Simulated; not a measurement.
Reactions of `[SeH][InH2]`.

Computed with an electronic-structure code on PBE0-D4/def2-TZVP structures; ΔE is electronic, products minus reactants. CBS: MP2 limit from def2 TZ/QZ plus the TZ coupled-cluster correction, frozen cores. This one scheme is used for every species. Functionals use def2-TZVPP. B3LYP here is the variant with VWN-RPA as its local correlation; programs differ in this. Elements past krypton have def2 core potentials. For Br, Ga, In, Se outer-core shells are correlated without core-valence functions, which leaves a few kJ/mol of doubt a bond. Scalar relativity is left out up to krypton. One conformer a species, not always the lowest. Close contacts that the SMILES don't draw, and that count in the energies: S···B 2.08 Å in `B[SiH](F)S`; S···B 2.09 Å in `B[SiH](F)[S][InH2]`.

```json
{"reaction": "`[SeH][InH2]` + `BN[SiH3]` → `[SiH3]NB[SeH]` + `[InH3]`", "CCSD(T)/CBS(def2) (kJ/mol)": "63"}
{"reaction": "`[SeH][InH2]` + `[SiH3]BCl` → `[SiH3]B(Cl)[SeH]` + `[InH3]`", "CCSD(T)/CBS(def2) (kJ/mol)": "42"}
{"reaction": "`[SeH][InH2]` + `B[SiH](F)S` → `B[SiH](F)[S][InH2]` + H₂Se", "CCSD(T)/CBS(def2) (kJ/mol)": "-22"}
{"reaction": "`[SeH][InH2]` + `[SeH][SiH2][SeH]` → `[SeH][SiH]([SeH])[SeH]` + `[InH3]`", "CCSD(T)/CBS(def2) (kJ/mol)": "62"}
{"reaction": "`[SeH][InH2]` + `N=CCl` → `N=C(Cl)[SeH]` + `[InH3]`", "CCSD(T)/CBS(def2) (kJ/mol)": "166"}
{"reaction": "`[SeH][InH2]` + HBr → `[Br][InH2]` + H₂Se", "CCSD(T)/CBS(def2) (kJ/mol)": "?"}
{"reaction": "`[SeH][InH2]` + `N[SiH2]F` → `N[SiH](F)[SeH]` + `[InH3]`", "CCSD(T)/CBS(def2) (kJ/mol)": "67"}
{"reaction": "`[SeH][InH2]` + `OBF` → `FB[O][InH2]` + H₂Se", "CCSD(T)/CBS(def2) (kJ/mol)": "57"}
{"reaction": "`[SeH][InH2]` + HCl → `[Cl][InH2]` + H₂Se", "CCSD(T)/CBS(def2) (kJ/mol)": "?"}
{"reaction": "`[SeH][InH2]` + `[NH2][GaH][OH]` → `[OH][GaH][NH][InH2]` + H₂Se", "CCSD(T)/CBS(def2) (kJ/mol)": "?"}
```

(1) Fill in the missing values. (Estimate.)

Largest T1 diagnostic: 0.016, for `FB[O][InH2]`.

## Answers

(1) The calculation gave: `[SeH][InH2]` + HBr → `[Br][InH2]` + H₂Se: -25.8 kJ/mol; `[SeH][InH2]` + HCl → `[Cl][InH2]` + H₂Se: -7.2 kJ/mol; `[SeH][InH2]` + `[NH2][GaH][OH]` → `[OH][GaH][NH][InH2]` + H₂Se: +84.4 kJ/mol.

Wall times of runs on species here (2 to 10 atoms): PBE0-D4/def2-TZVPP single point (23 runs), 0.2 to 8 s each on 2 to 4 threads; PBE0-D4/def2-TZVP relaxation (23 runs), 0.65 s to 1.7 min each on 2 to 4 threads, plus one NVIDIA H100 GPU for one of the runs; CCSD(T)/def2-TZVPP single point (23 runs), 0.25 s to 4.1 min each on 2 to 4 threads, plus one NVIDIA H100 GPU for 2 of the runs; PBE0-D4/def2-TZVP vibrational analysis (20 runs), 1.5 s to 3.6 min each on 2 to 4 threads. They ran on various AMD EPYC, Arm Neoverse and Intel Xeon processors (where recorded). Some hosts and some GPUs were shared, so the times are rough. The program was a development build.
